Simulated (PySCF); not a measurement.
Isomers of C4H7NSi.

All values: PBE0/def2-SVPD (PySCF) at GFN2-xTB geometries, gas phase, one conformer each. Core orbitals are frozen in the response; Δα² is half the sum of the squared differences of the principal polarisabilities.

Task: Rank by HOMO energy, lowest first.
A. `[CH:1]#[C:2][CH2:3]/[CH:4]=[N:5]\[SiH3:6]` with C2–C3–C4–N5 -131°
B. `[CH2:1]=[C:2]([SiH3:3])[CH2:4][C:5]#[N:6]` with C1–C2–C4–C5 107°
C. `[CH3:1]/[CH:2]=[CH:3]/[SiH2:4][C:5]#[N:6]` with C2–C3–Si4–C5 112°
D. `[CH:1]#[C:2]/[CH:3]=[N:4]/[CH2:5][SiH3:6]` with C3–N4–C5–Si6 106°
E. `C/C(C#C[SiH3])=N\[H]`
F. `[CH2:1]=[N:2][SiH2:3][CH:4]1[CH:5]=[CH:6]1` with C1–N2–Si3–C4 -116°, N2–Si3–C4–C5 -163°

Result: B (-8.32 eV), C (-8.14 eV), E (-7.78 eV), D (-7.40 eV), A (-6.97 eV), F (-6.77 eV).

Task: Rank by HOMO–LUMO gap, lowest first.
A. `[CH3:1]/[CH:2]=[CH:3]/[SiH2:4][C:5]#[N:6]` with C2–C3–Si4–C5 112°
B. `[SiH3:1]/[N:2]=[CH:3]/[C:4]1=[CH:5][CH2:6]1` with N2–C3–C4–C5 -176°
C. `C=C1CC=N[SiH2]1`
D. `[CH2:1]=[C:2]([SiH3:3])[CH2:4][C:5]#[N:6]` with C1–C2–C4–C5 107°
E. `N(=C\C#C[SiH3])/C`
F. `C/N=C\C#C[SiH3]`

Result: B (5.16 eV), F (5.91 eV), E (6.05 eV), C (6.35 eV), A (7.32 eV), D (7.47 eV).

All values together:

```tsv
SMILES	μ (D)	HOMO (eV)	LUMO (eV)	α (Å³)	Δα (Å³)
[SiH3]/N=C/C1=CC1	1.89	-7.11	-1.95	13.07	9.84
C#CC/C=N\[SiH3]	1.47	-6.97	-0.82	12.11	6.98
C/C=C/[SiH2]C#N	4.63	-8.14	-0.82	11.72	5.40
C=N[SiH2]C1C=C1	0.87	-6.77	-0.73	11.76	5.57
C/N=C\C#C[SiH3]	1.67	-7.51	-1.60	12.89	8.97
C=C1CC=N[SiH2]1	2.26	-6.99	-0.64	11.29	4.57
C#C/C=N/C[SiH3]	1.25	-7.40	-1.40	13.18	9.90
C#C[Si@@H](N)C=C	0.95	-7.52	-0.57	11.87	4.86
C/C=C\[SiH2]C#N	3.91	-8.06	-0.98	11.38	3.60
C=C([SiH3])CC#N	3.86	-8.32	-0.85	11.43	2.88
C/N=C/C#C[SiH3]	1.40	-7.60	-1.55	13.58	12.22
[H]/N=C(\C)C#C[SiH3]	2.32	-7.78	-1.43	12.75	8.85
```

Conformers: `[SiH3:1]/[N:2]=[CH:3]/[C:4]1=[CH:5][CH2:6]1` with N2–C3–C4–C5 -176°; `[CH:1]#[C:2][CH2:3]/[CH:4]=[N:5]\[SiH3:6]` with C2–C3–C4–N5 -131°; `[CH3:1]/[CH:2]=[CH:3]/[SiH2:4][C:5]#[N:6]` with C2–C3–Si4–C5 112°; `[CH2:1]=[N:2][SiH2:3][CH:4]1[CH:5]=[CH:6]1` with C1–N2–Si3–C4 -116°, N2–Si3–C4–C5 -163°; `[CH:1]#[C:2]/[CH:3]=[N:4]/[CH2:5][SiH3:6]` with C3–N4–C5–Si6 106°; `[CH:1]#[C:2][Si@@H:3]([NH2:4])[CH:5]=[CH2:6]` with C2–Si3–N4–H 77° and -62°, C2–Si3–C5–C6 122°; `[CH3:1]/[CH:2]=[CH:3]\[SiH2:4][C:5]#[N:6]` with C2–C3–Si4–C5 52°; `[CH2:1]=[C:2]([SiH3:3])[CH2:4][C:5]#[N:6]` with C1–C2–C4–C5 107°.

Cost: 12 timed runs behind this (TDDFT PBE0/def2-SVPD; inputs of 13 atoms) took 20 to 45 s of wall time each (median 39 s), on one thread of Arm Neoverse N1 or Arm Neoverse V2. The hosts were shared, so the times are rough.
